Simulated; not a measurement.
Species: Hs3+. Configuration: [Rn] 5f14 6d4 7s1. Calculated with a radial shooting solver on a logarithmic mesh with Libxc functionals: scalar-relativistic Kohn-Sham, LDA (Slater exchange, Perdew-Wang correlation), spin-polarised, spherical densities, finite nucleus; open shells are filled with parallel spins first (spin-orbit coupling, left out, can overturn this in heavy ions); Fermi nuclear charge, rms radius 5.97 fm (estimated from 0.836 A^(1/3) + 0.57 fm).

Normalised radial functions P(r) = r R(r), r in bohr:

```
   r/bohr * 6p down, o 7s up (the largest magnitude, 1.07, reaches the edge; | marks zero, & curves that meet)
 0.002531                             |*o
  0.00343                             |*o
 0.004686                             |*o
 0.006351                             |o*
 0.008676                             |o *
  0.01176                             o   *
  0.01594                            o|    *
  0.02177                           o |     *
   0.0295                          o  |    *
  0.04031                            o| *
  0.05463                           * |o
  0.07463                      *      |   o
   0.1011                      *      |  o
   0.1382                           o |*
   0.1873                        o    |        *
   0.2558                            o|      *
   0.3467                      *      |     o
   0.4737              *              |    o
    0.642                       o   * |
    0.877                   o         |                   *
    1.189                            o|                          *
    1.624                             |             o    *
    2.201                             |       *           o
    3.007                             | *           o
    4.075                             *    o
    5.567                             *o
    7.544                             &
```

6p down: eigenvalue -77.603 eV, 4 radial nodes at r = 0.0478, 0.135, 0.304, 0.658 bohr, <r> = 1.27 bohr, 90 % of the charge inside 1.81 bohr. 7s up: eigenvalue -34.860 eV, 6 radial nodes at r = 0.0111, 0.0479, 0.124, 0.269, 0.550, 1.20 bohr, <r> = 2.35 bohr, 90 % of the charge inside 3.31 bohr.

Time and hardware: the run behind this took 0.4 s of wall time on one thread (processor not recorded).
